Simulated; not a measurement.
Consider the substitution at a C–C bond: `FCC(F)Br` + `[NH2][ZnH]` → `FC[NH][ZnH]` + `FCBr`.

Computed with an electronic-structure code on PBE0-D4/def2-TZVP structures; ΔE is electronic, products minus reactants. CCSD(T)/CBS adds triple-zeta CCSD(T) − MP2 to the extrapolated MP2 energy (def2 sets, frozen cores). DFT in def2-TZVPP. For Br outer-core shells are correlated without core-valence functions, which leaves a few kJ/mol of doubt a bond. Scalar relativity is left out up to krypton. One conformer a species, not always the lowest.

(1) Is it downhill or uphill in electronic energy at CCSD(T)/CBS, and by how much? (Estimate.)

(2) What do these levels give: ωB97X-V, B2PLYP, PBE, SCS-MP2/def2-TZVPP, CCSD/def2-TZVPP, HF/def2-QZVPP? (An estimate is asked.)

Largest T1 diagnostic among the species: 0.016.

## Answers

(1) The calculation gave: Uphill: ΔE = +7.6 kJ/mol.

(2) The calculation gave: ωB97X-V 2.3, B2PLYP 0.3, PBE -2.1, SCS-MP2/def2-TZVPP 3.7, CCSD/def2-TZVPP 4.0, HF/def2-QZVPP -1.8 kJ/mol.

In def2-TZVPP, CCSD(T) changes the Hartree–Fock value by +5.9 kJ/mol (the triples alone add +0.1 kJ/mol) and MP2 changes it by +7.7 kJ/mol.

Wall times of runs on species here (5 to 8 atoms): PBE0-D4/def2-TZVPP single point (4 runs), 0.85 to 2 s each; CCSD(T)/def2-TZVPP single point (2 runs), 4.7 s to 1.8 min each. They ran on 2 to 4 threads of AMD EPYC 7B13 or Intel Xeon Platinum 8581C (where recorded). Some hosts were shared, so the times are rough. The program was a development build.
